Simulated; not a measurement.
Compare A (`C[SiH](O)O[SiH3]`) with its isomer B (`O[SiH2]OC[SiH3]`).

Calculated with an electronic-structure code (gas phase, PBE0-D4/def2-TZVP geometries, no zero-point term in ΔE). CCSD(T)/CBS adds triple-zeta CCSD(T) − MP2 to the extrapolated MP2 energy (def2 sets, frozen cores). DFT in def2-TZVPP. B3LYP here is the variant with VWN-RPA as its local correlation; programs differ in this. One conformer a species, not always the lowest.

Q: Which isomer does CCSD(T)/CBS put lower? Give the gap. (Best estimate.)

A: Computed: A, by 56.9 kcal/mol.

Q: Give E(B) − E(A) in kcal/mol with HF/def2-TZVPP, PBE-D4, B3LYP, PBE0-D4, B2PLYP, ωB97M-V, CCSD(T)/def2-TZVPP. (An estimate is asked.)

A: Computed: HF/def2-TZVPP 58.4, PBE-D4 52.1, B3LYP 54.9, PBE0-D4 54.4, B2PLYP 56.3, ωB97M-V 56.0, CCSD(T)/def2-TZVPP 56.1. None reverses the order clearly.

Largest T1 diagnostic: 0.012.

From PBE to PBE0 (25 % exact exchange), in def2-TZVPP and without D4, E(B) − E(A) moves by +2.3 kcal/mol.

Wall times of runs on species here: CCSD(T)/def2-TZVPP single point (2 runs), 6.5 s to 4.2 min each. They ran on 2 to 4 threads of AMD EPYC 7R13 or Arm Neoverse V1, plus one NVIDIA H100 GPU for one of the runs. Shared hosts and GPUs; development build.
